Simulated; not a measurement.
Species: Ho III. Configuration: [Kr] 4d10 4f11 5s1.75 5p6 6s0.25 (fractional occupations, a model configuration).

Method: Dirac Kohn-Sham, LDA (Slater exchange, VWN5 correlation), spin-unpolarised, spherical densities, finite nucleus; open shells fill j = l - 1/2 first; Fermi nuclear charge, rms radius 5.2022 fm; computed with a radial shooting solver on a logarithmic mesh with Libxc functionals.

Energy parts (hartree):
total: -12618.1016
kinetic: 13877.1903
electron-nucleus: -31134.8006
Hartree: 4902.7588
exchange-correlation: -263.2501

Orbitals (lengths in bohr, moments of r in powers of bohr; <r^-3> diverges for s and p1/2; r(max) is where P^2 peaks):
1s1/2: occ. 2; eigenvalue (hartree) -2035.512; r(max) 0.01312; <r^4> 9.281e-07; <r> 0.02076; small-component weight 6.26e-02
2s1/2: occ. 2; eigenvalue (hartree) -340.8201; r(max) 0.07485; <r^4> 0.0001444; <r> 0.08760; small-component weight 1.39e-02
2p1/2: occ. 2; eigenvalue (hartree) -324.5781; r(max) 0.05625; <r^4> 0.00008852; <r> 0.07293; small-component weight 1.40e-02
2p3/2: occ. 4; eigenvalue (hartree) -293.1229; <r^-3> 11580; r(max) 0.06238; <r^4> 0.0001196; <r> 0.08009; small-component weight 1.29e-02
3s1/2: occ. 2; eigenvalue (hartree) -76.53827; r(max) 0.2117; <r^4> 0.005520; <r> 0.2297; small-component weight 4.47e-03
3p1/2: occ. 2; eigenvalue (hartree) -69.40525; r(max) 0.1991; <r^4> 0.004962; <r> 0.2193; small-component weight 4.42e-03
3p3/2: occ. 4; eigenvalue (hartree) -62.83771; <r^-3> 2506; r(max) 0.2119; <r^4> 0.006211; <r> 0.2328; small-component weight 4.10e-03
3d3/2: occ. 4; eigenvalue (hartree) -50.54582; <r^-3> 425.7; r(max) 0.1674; <r^4> 0.004393; <r> 0.2054; small-component weight 3.99e-03
3d5/2: occ. 6; eigenvalue (hartree) -49.10933; <r^-3> 373.7; r(max) 0.1710; <r^4> 0.004708; <r> 0.2096; small-component weight 3.90e-03
4s1/2: occ. 2; eigenvalue (hartree) -15.55888; r(max) 0.4844; <r^4> 0.1354; <r> 0.5192; small-component weight 1.44e-03
4p1/2: occ. 2; eigenvalue (hartree) -12.72618; r(max) 0.4868; <r^4> 0.1524; <r> 0.5288; small-component weight 1.36e-03
4p3/2: occ. 4; eigenvalue (hartree) -11.24720; <r^-3> 564.2; r(max) 0.5144; <r^4> 0.1917; <r> 0.5602; small-component weight 1.24e-03
4d3/2: occ. 4; eigenvalue (hartree) -6.57137; <r^-3> 81.78; r(max) 0.5181; <r^4> 0.2694; <r> 0.5907; small-component weight 1.06e-03
4d5/2: occ. 6; eigenvalue (hartree) -6.30317; <r^-3> 70.55; r(max) 0.5271; <r^4> 0.2905; <r> 0.6018; small-component weight 1.03e-03
4f5/2: occ. 6; eigenvalue (hartree) -0.72165; <r^-3> 10.11; r(max) 0.5205; <r^4> 2.656; <r> 0.8270; small-component weight 6.08e-04
4f7/2: occ. 5; eigenvalue (hartree) -0.68541; <r^-3> 9.648; r(max) 0.5260; <r^4> 2.984; <r> 0.8444; small-component weight 5.93e-04
5s1/2: occ. 1.75; eigenvalue (hartree) -2.43651; r(max) 1.134; <r^4> 4.965; <r> 1.272; small-component weight 2.95e-04
5p1/2: occ. 2; eigenvalue (hartree) -1.66573; r(max) 1.237; <r^4> 8.431; <r> 1.430; small-component weight 2.32e-04
5p3/2: occ. 4; eigenvalue (hartree) -1.47533; <r^-3> 71.25; r(max) 1.322; <r^4> 11.20; <r> 1.534; small-component weight 2.02e-04
5d3/2: occ. 0; eigenvalue (hartree) -0.54584; <r^-3> 4.280; r(max) 1.856; <r^4> 75.28; <r> 2.357; small-component weight 8.27e-05
5d5/2: occ. 0; eigenvalue (hartree) -0.53223; <r^-3> 3.621; r(max) 1.903; <r^4> 82.11; <r> 2.412; small-component weight 7.88e-05
6s1/2: occ. 0.25; eigenvalue (hartree) -0.56778; r(max) 2.954; <r^4> 213.8; <r> 3.292; small-component weight 4.88e-05
6p1/2: occ. 0; eigenvalue (hartree) -0.41473; r(max) 3.519; <r^4> 437.4; <r> 3.927; small-component weight 3.56e-05
6p3/2: occ. 0; eigenvalue (hartree) -0.39024; <r^-3> 9.480; r(max) 3.735; <r^4> 535.6; <r> 4.139; small-component weight 3.29e-05

The highest occupied level is 6s1/2 at -15.450 eV. Summed over all electrons, <r^2> = 39.82 bohr^2, which gives a Langevin (diamagnetic) susceptibility term of -31.5 x 10^-6 cm^3/mol.

The run behind this took 0.23 s of wall time on one thread (processor not recorded).
